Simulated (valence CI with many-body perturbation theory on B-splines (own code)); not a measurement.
Forbidden lines of Og103+

Calculated by relativistic CI+MBPT: five valence electrons over a frozen Dirac-Fock core [Ne], a basis of 9 s, 9 p, 8 d, 6 f, 3 g, 1 h functions for each j, with the one-electron correlation potential Σ1 (screened to all orders), the two-electron term Σ2, the three-electron term Σ3, Breit, model QED; selected single and double excitations, second order for the rest (own B-spline code, finite nucleus).

The last digits are not significant, and no measured levels were compared; by estimate large intervals hold to a few tenths of a per cent, small ones and those within an open d or f shell to about a per cent. Among the levels kept, up to 630 cm⁻¹ of a level comes from second order outside the variational space, and about a tenth of that is noise between levels of different J, which matters for small intervals. The start configuration was taken from a lighter ion of the sequence.

Lines 1 to 28 of 28 in falling wavelength, among levels below 5820.0 eV, chosen from the decays that carry over 1 % of a level's rate. Wavelengths and rates use the calculated energies. Electric multipoles are in the length gauge, E1 and E2 with the static RPA response of the core. S is in atomic units (e²a₀⁴ for E2 and M2, e²a₀⁶ for E3), for M1 in squared Bohr magnetons. Weak lines are less certain than strong ones. Lines between different terms over intervals too small for the method are left out, as are lines whose strength nearly cancels.

Levels are named by their leading jj configuration (3d3/2^4 stands for four electrons in 3d with j = 3/2), which in mixed levels can hold well under half, so a name can repeat and another be missing. Letters in brackets count levels of one name in rising energy.

```
λ vac (nm)                               Upper                           Lower  Type   A (s⁻¹)  S (a.u.)
     1.869      (3s 3p1/2^2 3p3/2 3d5/2) J=9/2  (3s 3p1/2^2 3p3/2 3d3/2) J=7/2    M1  1.69e+09  4.09e+00
     1.791      (3s^2 3p1/2 3p3/2 3d5/2) J=9/2  (3s^2 3p1/2 3p3/2 3d3/2) J=7/2    M1  1.82e+09  3.89e+00
    0.3093  (3s^2 3p1/2 3p3/2 3d5/2) J=7/2 [a]      (3s^2 3p1/2^2 3d5/2) J=5/2    M1  2.79e+11  2.44e+00
    0.3093  (3s^2 3p1/2 3p3/2 3d5/2) J=7/2 [a]      (3s^2 3p1/2^2 3d5/2) J=5/2    E2  8.01e+09  1.62e-05
    0.3078      (3s^2 3p1/2 3p3/2 3d5/2) J=9/2      (3s^2 3p1/2^2 3d5/2) J=5/2    E2  5.88e+10  1.45e-04
    0.3076  (3s^2 3p1/2 3p3/2 3d3/2) J=5/2 [a]      (3s^2 3p1/2^2 3d3/2) J=3/2    M1  1.51e+11  9.78e-01
    0.3076  (3s^2 3p1/2 3p3/2 3d3/2) J=5/2 [a]      (3s^2 3p1/2^2 3d3/2) J=3/2    E2  3.04e+10  4.48e-05
    0.3073  (3s^2 3p1/2 3p3/2 3d5/2) J=3/2 [a]      (3s^2 3p1/2^2 3d5/2) J=5/2    M1  1.62e+11  6.96e-01
    0.3068  (3s^2 3p1/2 3p3/2 3d5/2) J=5/2 [a]      (3s^2 3p1/2^2 3d5/2) J=5/2    M1  1.68e+11  1.08e+00
    0.3068  (3s^2 3p1/2 3p3/2 3d3/2) J=1/2 [a]      (3s^2 3p1/2^2 3d3/2) J=3/2    M1  3.05e+11  6.53e-01
    0.3065          (3s^2 3p1/2 3p3/2^2) J=3/2      (3s^2 3p1/2^2 3p3/2) J=3/2    M1  4.79e+11  2.05e+00
    0.3065          (3s^2 3p1/2 3p3/2^2) J=3/2      (3s^2 3p1/2^2 3p3/2) J=3/2    E2  3.11e+10  3.01e-05
    0.3062      (3s^2 3p1/2 3p3/2 3d3/2) J=7/2      (3s^2 3p1/2^2 3d3/2) J=3/2    E2  6.54e+10  1.26e-04
    0.3054          (3s^2 3p1/2 3p3/2^2) J=5/2      (3s^2 3p1/2^2 3p3/2) J=3/2    E2  1.09e+11  1.55e-04
    0.3054          (3s^2 3p1/2 3p3/2^2) J=5/2      (3s^2 3p1/2^2 3p3/2) J=3/2    M1  7.98e+10  5.05e-01
    0.3050  (3s^2 3p1/2 3p3/2 3d5/2) J=5/2 [b]      (3s^2 3p1/2^2 3d5/2) J=5/2    M1  1.50e+11  9.47e-01
    0.3031          (3s^2 3p1/2 3p3/2^2) J=1/2      (3s^2 3p1/2^2 3p3/2) J=3/2    M1  2.45e+11  5.06e-01
    0.3031          (3s^2 3p1/2 3p3/2^2) J=1/2      (3s^2 3p1/2^2 3p3/2) J=3/2    E2  7.99e+10  3.65e-05
    0.3030  (3s^2 3p1/2 3p3/2 3d5/2) J=3/2 [b]      (3s^2 3p1/2^2 3d5/2) J=5/2    M1  1.56e+11  6.45e-01
    0.2855      (3s 3p1/2^2 3p3/2 3d5/2) J=9/2      (3s^2 3p1/2^2 3d5/2) J=5/2    M2  2.87e+09  4.85e-06
    0.2583  (3s 3p1/2^2 3p3/2 3d3/2) J=5/2 [a]      (3s^2 3p1/2^2 3p3/2) J=3/2    E2  7.48e+10  4.61e-05
    0.2577          (3s 3p1/2^2 3d3/2^2) J=3/2      (3s^2 3p1/2^2 3d3/2) J=3/2    E2  6.72e+10  2.73e-05
    0.2573      (3s 3p1/2^2 3p3/2 3d3/2) J=7/2      (3s^2 3p1/2^2 3p3/2) J=3/2    E2  1.24e+11  9.97e-05
    0.2567          (3s 3p1/2^2 3d3/2^2) J=5/2      (3s^2 3p1/2^2 3d3/2) J=3/2    E2  2.49e+11  1.48e-04
    0.2545          (3s 3p1/2^2 3d3/2^2) J=1/2      (3s^2 3p1/2^2 3d3/2) J=3/2    E2  1.84e+11  3.50e-05
    0.2241  (3s 3p1/2^2 3p3/2 3d5/2) J=7/2 [a]      (3s^2 3p1/2^2 3p3/2) J=3/2    E2  2.29e+11  9.26e-05
    0.2237  (3s 3p1/2^2 3p3/2 3d5/2) J=3/2 [a]      (3s^2 3p1/2^2 3p3/2) J=3/2    E2  4.68e+11  9.36e-05
    0.2221      (3s 3p1/2^2 3p3/2 3d5/2) J=1/2      (3s^2 3p1/2^2 3p3/2) J=3/2    E2  4.54e+11  4.38e-05
```

The run behind this needed 2.7 min on one thread of Intel Xeon Platinum 8488C (Sapphire Rapids). The host was shared with other jobs, which can slow a run.
